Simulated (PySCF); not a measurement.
PySCF job for C2H6ClFSi2, SMILES [SiH2]1[Si@@H](Cl)[C@H](C1)F, PBE/def2-TZVP. Geometry: B3LYP-D3(BJ)/def2-SVP. The structure was generated by enumeration; whether it is a known compound was not checked.

```python
import numpy as np
from pyscf import gto, scf, dft, lo
from pyscf.data import radii
from pyscf.prop.polarizability import rks as pol

mol = gto.M(
    atom='''
    F     0.39521894   -2.30240329   -0.45305321
    C    -0.13975045   -1.09776364   -0.86714384
    C    -1.53375824   -0.79950143   -0.28109336
    Si   -1.52971887    1.11982737   -0.46028134
    Si    0.74355113    0.54935941   -0.38407759
    Cl    1.40664107    0.45641269    1.59125503
    H    -0.20826594   -1.11824878   -1.97428351
    H    -1.50967326   -1.01518889    0.80128542
    H    -2.35275659   -1.38190647   -0.73039468
    H    -2.17471544    1.87058218    0.64951696
    H    -2.04501387    1.59371479   -1.77684537
    H     1.86795698    1.02863689   -1.23268748
    ''',
    basis='def2-TZVP',
    charge=0,
    spin=0,
    max_memory=1600,
    verbose=4,
)
mf = dft.RKS(mol, xc='pbe').density_fit(auxbasis='def2-universal-jkfit')
mf.grids.level = 3
mf.conv_tol = 1e-10
mf.max_cycle = 100
mf.kernel()
mf.analyze()

# [left out here: the lines that compute and print the populations, bond orders and multipoles]
```

It prints:

```
PySCF version 2.14.0

[INPUT] verbose = 4
[INPUT] num. atoms = 12
[INPUT] num. electrons = 72
[INPUT] charge = 0
[INPUT] spin (= nelec alpha-beta = 2S) = 0
[INPUT] symmetry False subgroup None
[INPUT] Mole.unit = angstrom
[INPUT] Symbol           X                Y                Z      unit          X                Y                Z       unit  Magmom
[INPUT]  1 F      0.395218940000  -2.302403290000  -0.453053210000 AA    0.746855555841  -4.350911646398  -0.856146486755 Bohr   0.0
[INPUT]  2 C     -0.139750450000  -1.097763640000  -0.867143840000 AA   -0.264090076285  -2.074472629106  -1.638664368204 Bohr   0.0
[INPUT]  3 C     -1.533758240000  -0.799501430000  -0.281093360000 AA   -2.898383014895  -1.510838738898  -0.531189465834 Bohr   0.0
[INPUT]  4 Si    -1.529718870000   1.119827370000  -0.460281340000 AA   -2.890749711879   2.116167036092  -0.869805672848 Bohr   0.0
[INPUT]  5 Si     0.743551130000   0.549359410000  -0.384077590000 AA    1.405107995311   1.038138828853  -0.725801455683 Bohr   0.0
[INPUT]  6 Cl     1.406641070000   0.456412690000   1.591255030000 AA    2.658166377865   0.862494983876   3.007036201037 Bohr   0.0
[INPUT]  7 H     -0.208265940000  -1.118248780000  -1.974283510000 AA   -0.393565587675  -2.113183933329  -3.730855126145 Bohr   0.0
[INPUT]  8 H     -1.509673260000  -1.015188890000   0.801285420000 AA   -2.852868998979  -1.918428966801   1.514209991407 Bohr   0.0
[INPUT]  9 H     -2.352756590000  -1.381906470000  -0.730394680000 AA   -4.446065592866  -2.611424758064  -1.380245908039 Bohr   0.0
[INPUT] 10 H     -2.174715440000   1.870582180000   0.649516960000 AA   -4.109616580463   3.534888013692   1.227409167660 Bohr   0.0
[INPUT] 11 H     -2.045013870000   1.593714790000  -1.776845370000 AA   -3.864516135237   3.011684473769  -3.357751115001 Bohr   0.0
[INPUT] 12 H      1.867956980000   1.028636890000  -1.232687480000 AA    3.529927104670   1.943842003724  -2.329441734380 Bohr   0.0

nuclear repulsion = 438.666800898453
[...]
MO #229 energy= 8.61939994087596   occ= 0
MO #230 energy= 8.63937939692105   occ= 0
MO #231 energy= 8.84315207705961   occ= 0
MO #232 energy= 10.4583504444309   occ= 0
MO #233 energy= 10.553420905353    occ= 0
MO #234 energy= 10.5795785683382   occ= 0
MO #235 energy= 10.8199720600254   occ= 0
MO #236 energy= 11.1234019384232   occ= 0
MO #237 energy= 21.9711468592253   occ= 0
MO #238 energy= 22.0731863458259   occ= 0
MO #239 energy= 24.8149796728301   occ= 0
MO #240 energy= 56.7493262799466   occ= 0
 ** Mulliken pop on meta-lowdin orthogonal AOs  **
 ** Mulliken pop  **
pop of  0 F 1s            1.99995
pop of  0 F 2s            1.84843
pop of  0 F 3s            0.00426
pop of  0 F 4s            0.00050
pop of  0 F 5s            0.00002
pop of  0 F 2px           1.88768
pop of  0 F 2py           1.62039
pop of  0 F 2pz           1.91645
pop of  0 F 3px           0.00285
pop of  0 F 3py           0.00148
pop of  0 F 3pz           0.00354
pop of  0 F 4px           0.00009
pop of  0 F 4py           0.00012
pop of  0 F 4pz           0.00006
pop of  0 F 3dxy          0.00168
pop of  0 F 3dyz          0.00132
pop of  0 F 3dz^2         0.00074
pop of  0 F 3dxz          0.00035
pop of  0 F 3dx2-y2       0.00152
pop of  0 F 4dxy          0.00017
pop of  0 F 4dyz          0.00014
pop of  0 F 4dz^2         0.00007
pop of  0 F 4dxz          0.00003
pop of  0 F 4dx2-y2       0.00015
pop of  0 F 4f-3          0.00005
pop of  0 F 4f-2          0.00004
pop of  0 F 4f-1          0.00004
pop of  0 F 4f+0          0.00003
pop of  0 F 4f+1          0.00001
pop of  0 F 4f+2          0.00003
pop of  0 F 4f+3          0.00008
pop of  1 C 1s            1.99986
pop of  1 C 2s            1.04145
pop of  1 C 3s            0.00377
pop of  1 C 4s            0.00156
pop of  1 C 5s            0.00019
pop of  1 C 2px           1.02092
pop of  1 C 2py           0.84014
pop of  1 C 2pz           1.07649
pop of  1 C 3px           0.00321
pop of  1 C 3py           0.00637
pop of  1 C 3pz           0.00400
pop of  1 C 4px           0.00053
pop of  1 C 4py           0.00101
pop of  1 C 4pz           0.00049
pop of  1 C 3dxy          0.00326
pop of  1 C 3dyz          0.00329
pop of  1 C 3dz^2         0.00232
pop of  1 C 3dxz          0.00117
pop of  1 C 3dx2-y2       0.00273
pop of  1 C 4dxy          0.00036
pop of  1 C 4dyz          0.00044
pop of  1 C 4dz^2         0.00042
pop of  1 C 4dxz          0.00015
pop of  1 C 4dx2-y2       0.00048
pop of  1 C 4f-3          0.00024
pop of  1 C 4f-2          0.00008
pop of  1 C 4f-1          0.00017
pop of  1 C 4f+0          0.00081
pop of  1 C 4f+1          0.00007
pop of  1 C 4f+2          0.00007
pop of  1 C 4f+3          0.00050
pop of  2 C 1s            1.99985
pop of  2 C 2s            1.07078
pop of  2 C 3s            0.00159
pop of  2 C 4s            0.00184
pop of  2 C 5s            0.00015
pop of  2 C 2px           1.05388
pop of  2 C 2py           1.16954
pop of  2 C 2pz           1.12199
pop of  2 C 3px           0.00187
pop of  2 C 3py           0.00280
pop of  2 C 3pz           0.00178
pop of  2 C 4px           0.00059
pop of  2 C 4py           0.00058
pop of  2 C 4pz           0.00048
pop of  2 C 3dxy          0.00073
pop of  2 C 3dyz          0.00024
pop of  2 C 3dz^2         0.00144
pop of  2 C 3dxz          0.00072
pop of  2 C 3dx2-y2       0.00117
pop of  2 C 4dxy          0.00053
pop of  2 C 4dyz          0.00038
pop of  2 C 4dz^2         0.00038
pop of  2 C 4dxz          0.00025
pop of  2 C 4dx2-y2       0.00014
pop of  2 C 4f-3          0.00051
pop of  2 C 4f-2          0.00009
pop of  2 C 4f-1          0.00022
pop of  2 C 4f+0          0.00075
pop of  2 C 4f+1          0.00005
pop of  2 C 4f+2          0.00011
pop of  2 C 4f+3          0.00013
pop of  3 Si 1s           1.99998
pop of  3 Si 2s           1.99956
pop of  3 Si 3s           1.12333
pop of  3 Si 4s           0.00300
pop of  3 Si 5s           0.00029
pop of  3 Si 2px          1.99978
pop of  3 Si 2py          1.99978
pop of  3 Si 2pz          1.99978
pop of  3 Si 3px          0.90313
pop of  3 Si 3py          0.74339
pop of  3 Si 3pz          0.87148
pop of  3 Si 4px          0.00565
pop of  3 Si 4py          0.00591
pop of  3 Si 4pz          0.00714
pop of  3 Si 5px          0.00028
pop of  3 Si 5py          0.00057
pop of  3 Si 5pz          0.00045
pop of  3 Si 6px          0.00005
pop of  3 Si 6py          0.00010
pop of  3 Si 6pz          0.00007
pop of  3 Si 3dxy         0.00278
pop of  3 Si 3dyz         0.00395
pop of  3 Si 3dz^2        0.00715
pop of  3 Si 3dxz         0.00232
pop of  3 Si 3dx2-y2      0.00848
pop of  3 Si 4dxy         0.00088
pop of  3 Si 4dyz         0.00211
pop of  3 Si 4dz^2        0.00085
pop of  3 Si 4dxz         0.00193
pop of  3 Si 4dx2-y2      0.00089
pop of  3 Si 4f-3         0.00028
pop of  3 Si 4f-2         0.00027
pop of  3 Si 4f-1         0.00069
pop of  3 Si 4f+0         0.00018
pop of  3 Si 4f+1         0.00071
pop of  3 Si 4f+2         0.00011
pop of  3 Si 4f+3         0.00038
pop of  4 Si 1s           1.99998
pop of  4 Si 2s           1.99958
pop of  4 Si 3s           1.13167
pop of  4 Si 4s           0.00486
pop of  4 Si 5s           0.00030
pop of  4 Si 2px          1.99979
pop of  4 Si 2py          1.99979
pop of  4 Si 2pz          1.99977
pop of  4 Si 3px          0.87968
pop of  4 Si 3py          0.79330
pop of  4 Si 3pz          0.59911
pop of  4 Si 4px          0.00788
pop of  4 Si 4py          0.00742
pop of  4 Si 4pz          0.01055
pop of  4 Si 5px          0.00039
pop of  4 Si 5py          0.00055
pop of  4 Si 5pz          0.00048
pop of  4 Si 6px          0.00007
pop of  4 Si 6py          0.00008
pop of  4 Si 6pz          0.00005
pop of  4 Si 3dxy         0.00842
pop of  4 Si 3dyz         0.00797
pop of  4 Si 3dz^2        0.00909
pop of  4 Si 3dxz         0.00777
pop of  4 Si 3dx2-y2      0.00561
pop of  4 Si 4dxy         0.00122
pop of  4 Si 4dyz         0.00110
pop of  4 Si 4dz^2        0.00161
pop of  4 Si 4dxz         0.00332
pop of  4 Si 4dx2-y2      0.00167
pop of  4 Si 4f-3         0.00061
pop of  4 Si 4f-2         0.00043
pop of  4 Si 4f-1         0.00049
pop of  4 Si 4f+0         0.00081
pop of  4 Si 4f+1         0.00124
pop of  4 Si 4f+2         0.00028
pop of  4 Si 4f+3         0.00032
pop of  5 Cl 1s           1.99999
pop of  5 Cl 2s           1.99963
pop of  5 Cl 3s           1.86751
pop of  5 Cl 4s           0.00128
pop of  5 Cl 5s           0.00020
pop of  5 Cl 2px          1.99989
pop of  5 Cl 2py          1.99989
pop of  5 Cl 2pz          1.99987
pop of  5 Cl 3px          1.88804
pop of  5 Cl 3py          1.92118
pop of  5 Cl 3pz          1.56931
pop of  5 Cl 4px          0.00239
pop of  5 Cl 4py          0.00193
pop of  5 Cl 4pz          0.00202
pop of  5 Cl 5px          0.00014
pop of  5 Cl 5py          0.00014
pop of  5 Cl 5pz          0.00028
pop of  5 Cl 6px          0.00018
pop of  5 Cl 6py          0.00016
pop of  5 Cl 6pz          0.00007
pop of  5 Cl 3dxy         0.00056
pop of  5 Cl 3dyz         0.00322
pop of  5 Cl 3dz^2        0.00844
pop of  5 Cl 3dxz         0.00493
pop of  5 Cl 3dx2-y2      0.00055
pop of  5 Cl 4dxy         0.00003
pop of  5 Cl 4dyz         0.00030
pop of  5 Cl 4dz^2        0.00043
pop of  5 Cl 4dxz         0.00038
pop of  5 Cl 4dx2-y2      0.00009
pop of  5 Cl 4f-3         0.00001
pop of  5 Cl 4f-2         0.00008
pop of  5 Cl 4f-1         0.00025
pop of  5 Cl 4f+0         0.00056
pop of  5 Cl 4f+1         0.00047
pop of  5 Cl 4f+2         0.00009
pop of  5 Cl 4f+3         0.00001
pop of  6 H 1s            0.87715
pop of  6 H 2s            0.00413
pop of  6 H 3s            0.00275
pop of  6 H 2px           0.00026
pop of  6 H 2py           0.00035
pop of  6 H 2pz           0.00080
pop of  7 H 1s            0.85435
pop of  7 H 2s            0.00435
pop of  7 H 3s            0.00267
pop of  7 H 2px           0.00008
pop of  7 H 2py           0.00022
pop of  7 H 2pz           0.00054
pop of  8 H 1s            0.86442
pop of  8 H 2s            0.00389
pop of  8 H 3s            0.00257
pop of  8 H 2px           0.00034
pop of  8 H 2py           0.00026
pop of  8 H 2pz           0.00016
pop of  9 H 1s            1.04256
pop of  9 H 2s            0.00373
pop of  9 H 3s            0.00034
pop of  9 H 2px           0.00055
pop of  9 H 2py           0.00075
pop of  9 H 2pz           0.00175
pop of  10 H 1s           1.05503
pop of  10 H 2s           0.00322
pop of  10 H 3s           0.00050
pop of  10 H 2px          0.00040
pop of  10 H 2py          0.00032
pop of  10 H 2pz          0.00236
pop of  11 H 1s           1.05657
pop of  11 H 2s           0.00435
pop of  11 H 3s           0.00083
pop of  11 H 2px          0.00220
pop of  11 H 2py          0.00037
pop of  11 H 2pz          0.00102
 [note: PySCF takes these on meta-Lowdin orbitals]
 ** Mulliken atomic charges  **
charge of    0F =     -0.29227
charge of    1C =     -0.01653
charge of    2C =     -0.43559
charge of    3Si =      0.30232
charge of    4Si =      0.51274
charge of    5Cl =     -0.27453
charge of    6H =      0.11456
charge of    7H =      0.13779
charge of    8H =      0.12836
charge of    9H =     -0.04967
charge of   10H =     -0.06183
charge of   11H =     -0.06535
Dipole moment(X, Y, Z, Debye): -1.42498,  1.03978, -1.42246
Mulliken charges [-0.1922  0.0623 -0.2844  0.0572  0.2485 -0.2226  0.0824  0.1342  0.1286
 -0.     -0.0081 -0.0057] spin [0. 0. 0. 0. 0. 0. 0. 0. 0. 0. 0. 0.]
lowdin charges [ 0.1204 -0.4725 -0.3675  0.2004 -0.0587  0.2166  0.1436  0.1562  0.132
 -0.0192 -0.0223 -0.0291] spin [0. 0. 0. 0. 0. 0. 0. 0. 0. 0. 0. 0.]
meta_lowdin charges [-0.2923 -0.0165 -0.4356  0.3023  0.5127 -0.2745  0.1146  0.1378  0.1284
 -0.0497 -0.0618 -0.0653] spin [0. 0. 0. 0. 0. 0. 0. 0. 0. 0. 0. 0.]
IAO charges [-0.304  -0.0812 -0.5403  0.4003  0.6078 -0.2931  0.1418  0.1664  0.1572
 -0.0749 -0.0883 -0.0918] spin [0. 0. 0. 0. 0. 0. 0. 0. 0. 0. 0. 0.]
bond order F1-C2: Mayer 1.030, Wiberg (Lowdin) 1.672
bond order C2-C3: Mayer 0.977, Wiberg (Lowdin) 1.238
bond order C2-Si4: Mayer 0.059, Wiberg (Lowdin) 0.290
bond order C3-Si4: Mayer 0.947, Wiberg (Lowdin) 1.096
bond order C2-Si5: Mayer 0.939, Wiberg (Lowdin) 1.048
bond order C3-Si5: Mayer 0.037, Wiberg (Lowdin) 0.286
bond order Si4-Si5: Mayer 0.942, Wiberg (Lowdin) 1.036
bond order Si5-Cl6: Mayer 1.148, Wiberg (Lowdin) 1.795
bond order C2-H7: Mayer 0.923, Wiberg (Lowdin) 0.825
bond order C3-H8: Mayer 0.925, Wiberg (Lowdin) 0.831
bond order C3-H9: Mayer 0.925, Wiberg (Lowdin) 0.867
bond order Si4-H10: Mayer 0.933, Wiberg (Lowdin) 0.935
bond order Si4-H11: Mayer 0.922, Wiberg (Lowdin) 0.930
bond order Si5-H12: Mayer 0.906, Wiberg (Lowdin) 0.923
dipole / D [-1.425   1.0398 -1.4225] traceless quadrupole (Buckingham) / D A [[ 1.9411  2.4173 -1.6735]
 [ 2.4173 -4.517  -0.4305]
 [-1.6735 -0.4305  2.5759]]
ESP charges [-0.2319  0.2286 -0.4205  0.1601  0.0079 -0.0958  0.08    0.1664  0.1438
 -0.022  -0.0345  0.0179]
Isotropic polarizability 91.9543525207
Polarizability anisotropy 14.9797173506
 [note: both in bohr^3; this anisotropy is taken from the diagonal elements only (xx 101.93, yy 87.31, zz 86.62), so it depends on the axes; the true anisotropy also includes xy -3.41, xz 8.18, yz 0.19 and is larger]
```

The calculation finished and met its thresholds.
